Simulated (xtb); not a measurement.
GeI$_{3}$, charge +1, singlet, at a GFN2-xTB geometry (a state made from the parent by changing its charge); GFN1-xTB (xtb).

Here is a job for xtb.
```
$ xtb mol.xyz --gfn 1 --chrg 1 --opt --json

# file mol.xyz
4

I      2.30364663    -0.96409997     0.05148080
Ge     0.00000000     0.00000000     0.00000000
I     -1.98717143    -1.51324802    -0.01252948
I     -0.31647520     2.47734799    -0.03895132
```

### Question
Write the output that xtb gives for this input, abridged.

### Answer

```
   ID    Z sym.   atoms
    1   53 I      1, 3, 4
    2   32 Ge     2

           -------------------------------------------------
          |                Calculation Setup                |
           -------------------------------------------------

           -------------------------------------------------
          |                 G F N 1 - x T B                 |
           -------------------------------------------------

          ...................................................
          :                      SETUP                      :
          :.................................................:
          :  # basis functions                  40          :
          :  # atomic orbitals                  36          :
          :  # shells                           12          :
          :  # electrons                        24          :
          :  # halogen bonds                     0          :
          :  max. iterations                   250          :
          :  Hamiltonian                  GFN1-xTB          :
          :  restarted?                      false          :
          :  GBSA solvation                  false          :
          :  PC potential                    false          :
          :  electronic temp.          300.0000000     K    :
          :  accuracy                    1.0000000          :
          :  -> integral cutoff          0.2500000E+02      :
          :  -> integral neglect         0.1000000E-07      :
          :  -> SCF convergence          0.1000000E-05 Eh   :
          :  -> wf. convergence          0.2000000E-04 e    :
          :  Broyden damping             0.4000000          :
          :  net charge                          1          :
          :  unpaired electrons                  0          :
          ...................................................

 iter      E             dE          RMSdq      gap      omega  full diag
   1    -13.2315317 -0.132315E+02  0.682E+00    3.46       0.0  T
   2    -12.9472435  0.284288E+00  0.538E+00    4.35       1.0  T
   3    -12.7669558  0.180288E+00  0.770E+00    3.15       1.0  T
   4    -13.2808997 -0.513944E+00  0.955E-01    3.65       1.0  T
   5    -13.2900230 -0.912328E-02  0.280E-01    3.72       1.0  T
   6    -13.2906616 -0.638561E-03  0.187E-02    3.74       2.7  T
   7    -13.2906632 -0.166810E-05  0.620E-03    3.74       8.1  T
   8    -13.2906635 -0.251447E-06  0.218E-03    3.74      22.9  T
   9    -13.2906635 -0.245084E-07  0.561E-05    3.74     891.7  T
  10    -13.2906635 -0.159979E-10  0.110E-05    3.74    4535.3  T

   *** convergence criteria satisfied after 10 iterations ***

         :::::::::::::::::::::::::::::::::::::::::::::::::::::
         ::                     SUMMARY                     ::
         :::::::::::::::::::::::::::::::::::::::::::::::::::::
         :: total energy             -13.264224299497 Eh    ::
         :: gradient norm              0.030995079883 Eh/a0 ::
         :: HOMO-LUMO gap              3.742654138708 eV    ::
         ::.................................................::
         :: SCC energy               -13.290663503523 Eh    ::
         :: -> electrostatic           0.094294753226 Eh    ::
         :: repulsion energy           0.029257266885 Eh    ::
         :: dispersion energy         -0.002818062859 Eh    ::
         :: halogen bond corr.         0.000000000000 Eh    ::
         :: add. restraining           0.000000000000 Eh    ::
         :: total charge               1.000000000000 e     ::
         :::::::::::::::::::::::::::::::::::::::::::::::::::::

      -----------------------------------------------------------
     |                   =====================                   |
     |                        A N C O P T                        |
     |                   =====================                   |
     |               Approximate Normal Coordinate               |
[...]
 * total energy  :   -13.2642243 Eh     change       -0.1151079E-11 Eh
 * total energy  :   -13.2399493 Eh     change        0.2427503E-01 Eh
 * total energy  :   -13.2667577 Eh     change       -0.2680846E-01 Eh
 * total energy  :   -13.2668213 Eh     change       -0.6354500E-04 Eh
 * total energy  :   -13.2668272 Eh     change       -0.5901551E-05 Eh
 * total energy  :   -13.2668288 Eh     change       -0.1631465E-05 Eh
   *** GEOMETRY OPTIMIZATION CONVERGED AFTER 6 ITERATIONS ***
         :: total energy             -13.266828813422 Eh    ::
[...]
         :: halogen bond corr.         0.000000000000 Eh    ::
         :: add. restraining           0.000000000000 Eh    ::
         :: total charge               1.000000000000 e     ::
         :::::::::::::::::::::::::::::::::::::::::::::::::::::

           -------------------------------------------------
          |                Property Printout                |
           -------------------------------------------------

    * Orbital Energies and Occupations

         #    Occupation            Energy/Eh            Energy/eV
      -------------------------------------------------------------
         1        2.0000           -1.0853051             -29.5327
         2        2.0000           -1.0853011             -29.5325
         3        2.0000           -1.0848767             -29.5210
         4        2.0000           -0.7769799             -21.1427
         5        2.0000           -0.6709509             -18.2575
         6        2.0000           -0.6709497             -18.2575
         7        2.0000           -0.6441734             -17.5288
         8        2.0000           -0.6405878             -17.4313
         9        2.0000           -0.6405840             -17.4312
        10        2.0000           -0.6312085             -17.1761
        11        2.0000           -0.6312079             -17.1760
        12        2.0000           -0.6202727             -16.8785 (HOMO)
        13                         -0.4698096             -12.7842 (LUMO)
        14                         -0.4628032             -12.5935
        15                         -0.3494438              -9.5089
        16                         -0.3494390              -9.5087
        17                         -0.3088458              -8.4041
        18                         -0.2951436              -8.0313
        19                         -0.2951407              -8.0312
        20                         -0.2711594              -7.3786
        21                         -0.2711570              -7.3786
        22                         -0.2634772              -7.1696
        23                         -0.2611452              -7.1061
       ...                                ...                  ...
        36                          0.2963492               8.0641
      -------------------------------------------------------------
                  HL-Gap            0.1504631 Eh            4.0943 eV
             Fermi-level           -0.5450411 Eh          -14.8313 eV

  Mulliken/CM5 charges         n(s)   n(p)   n(d)
     1I     0.16118  0.20556   2.032  4.827 -0.021
     2Ge    0.51643  0.38331   1.296  1.321  0.867
     3I     0.16120  0.20558   2.032  4.827 -0.021
     4I     0.16118  0.20556   2.032  4.827 -0.021

Wiberg/Mayer (AO) data.
largest (>0.10) Wiberg bond orders for each atom

 ---------------------------------------------------------------------------
     #   Z sym  total        # sym  WBO       # sym  WBO       # sym  WBO
 ---------------------------------------------------------------------------
     1  53 I    1.633 --     2 Ge   1.457
     2  32 Ge   4.372 --     3 I    1.457     4 I    1.457     1 I    1.457
     3  53 I    1.633 --     2 Ge   1.457
     4  53 I    1.633 --     2 Ge   1.457
 ---------------------------------------------------------------------------

Topologies differ in total number of bonds
Writing topology from bond orders to xtbtopo.mol

 dipole moment from electron density (au)
     X       Y       Z
  -0.0001  -0.0001  -0.0000  total (Debye):    0.000

optimized geometry written to: xtbopt.xyz

           -------------------------------------------------
          | TOTAL ENERGY              -13.266828813422 Eh   |
          | GRADIENT NORM               0.000027493380 Eh/α |
          | HOMO-LUMO GAP               4.094310175044 eV   |
           -------------------------------------------------

normal termination of xtb
```
